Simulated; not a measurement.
Cf III, 96 electrons, occupied as [Rn] 5f10 (the NIST ground configuration). Calculated with a radial shooting solver on a logarithmic mesh with Libxc functionals: scalar-relativistic Kohn-Sham, PBEsol, spin-polarised, spherical densities, point nucleus; open shells are filled with parallel spins first (spin-orbit coupling, left out, can overturn this in heavy ions).

Radial electron density D(r) = 4 pi r^2 rho(r):

r (bohr),D(r) (e/bohr),spin D(r)
0.001068,34.09,-0.0000357
0.001424,47.41,-0.0000486
0.001915,64.89,-0.0000646
0.002575,85.82,-0.0000820
0.003461,108.5,-0.0000978
0.004617,128.6,-0.000107
0.006207,142.3,-0.000108
0.008345,144.0,-0.000105
0.01113,134.9,-0.000129
0.01496,125.9,-0.000250
0.02012,135.2,-0.000573
0.02683,167.1,-0.00116
0.03608,195.3,-0.00182
0.04851,182.9,0.0000553
0.06521,156.1,0.0192
0.08698,173.6,0.105
0.1169,188.8,0.361
0.1572,139.3,0.809
0.2097,125.7,1.08
0.2819,139.5,0.619
0.3791,84.76,-0.0137
0.5056,50.06,0.885
0.6797,45.70,3.16
0.9139,29.45,4.08
1.229,17.17,2.90
1.639,9.489,1.31
2.203,3.343,0.359
2.962,0.6332,0.0597
3.951,0.06580,0.00636
5.312,0.003239,0.000262

D(r) has 4 maxima, at r = 0.00746, 0.0385, 0.109, 0.264 bohr, and minima at 0.0156, 0.0679, 0.191 bohr, inside which lie 1.82, 10.72, 30.30 electrons.

Cost: the run behind this took 0.49 s of wall time on one thread (processor not recorded).
